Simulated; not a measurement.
Born–Oppenheimer molecular dynamics of CH₉NSSi₂ (14 atoms, charge 0, multiplicity 1). It starts from a rough guess of a transition structure, not a stationary point.

Method: UKS PBE0-D4/STO-3G.

```json
{
 "ensemble": "NVE (velocity Verlet)",
 "time step": "0.5 fs",
 "steps asked": "150",
 "starting velocities drawn for": "300 K",
 "seed": "181767"
}
```

First frame:

```xyz
14
Properties=species:S:1:pos:R:3
Si -0.774 0.740 -0.578
N 0.453 0.087 1.028
C -0.059 -0.854 1.995
S -0.545 2.593 0.288
H 0.325 1.392 1.301
H -1.999 0.011 -0.236
Si 0.272 -0.001 -2.496
H 1.413 -0.118 0.779
H -1.065 -0.547 2.279
H 0.560 -0.889 2.896
H -0.109 -1.860 1.568
H 1.727 0.167 -2.440
H -0.226 0.712 -3.673
H 0.026 -1.433 -2.710
```

**Question.** What does the run give?

**Answer.** All steps were run.

```
steps done                                               : 150
time covered                                             : 75 fs
mean temperature over the second half                    : 874 K
spread of the potential energy over the second half      : 19.4 meV per atom
mean potential energy of the second half above the start : -63.8 meV per atom
```

The conserved energy stayed within 0.58 meV per atom of its start (net change -0.3 meV per atom), so the integration is sound. The system heated up, since it started high on the potential surface and ran downhill. A run of 0.075 ps of so small a system gives no equilibrium averages. The orbitals stay closed-shell, which can raise the energy where a bond breaks towards radicals; this wasn't checked here. Limits of this set-up: minimal basis.

**Question.** What happens to the structure?

**Answer.** The step under study would form N2–H5 and break Si1–N2, S4–H5. These pairs go: N2–H5 1.34 → 3.99 Å, Si1–N2 2.12 → 1.72 Å, S4–H5 1.80 → 1.37 Å. In the last frame they stand as before the step (other bonds may differ from the relaxed reactants and products). It ends as one piece, CH9NSSi2. Pairs count as bonded within 1.25 times the sum of covalent radii (0.12 Å more for H–H). This is one draw of velocities; another would differ in detail.

**Question.** How do temperature and energy run in time?

**Answer.** 
| time (fs) | T (K) | potential energy less start (eV) | conserved less start (meV/atom) |
| --- | --- | --- | --- |
| 0.0 | 300 | 0.000 | 0.00 |
| 3.5 | 443 | -0.223 | -0.04 |
| 7.0 | 539 | -0.374 | -0.18 |
| 10.5 | 705 | -0.632 | -0.21 |
| 14.0 | 636 | -0.520 | 0.06 |
| 17.5 | 892 | -0.922 | -0.25 |
| 21.0 | 687 | -0.597 | 0.25 |
| 24.5 | 751 | -0.701 | -0.10 |
| 28.0 | 712 | -0.638 | 0.09 |
| 31.5 | 988 | -1.067 | -0.02 |
| 35.0 | 1338 | -1.617 | -0.43 |
| 38.5 | 1050 | -1.163 | 0.03 |
| 42.0 | 1044 | -1.158 | -0.31 |
| 45.5 | 1111 | -1.262 | -0.36 |
| 49.0 | 979 | -1.053 | -0.03 |
| 52.5 | 1089 | -1.230 | -0.45 |
| 56.0 | 886 | -0.911 | -0.20 |
| 59.5 | 703 | -0.624 | 0.07 |
| 63.0 | 803 | -0.784 | -0.29 |
| 66.5 | 623 | -0.498 | 0.14 |
| 70.0 | 673 | -0.579 | 0.01 |
| 73.5 | 688 | -0.603 | -0.07 |

The run took 11 min on 1 CPU thread of a shared host.
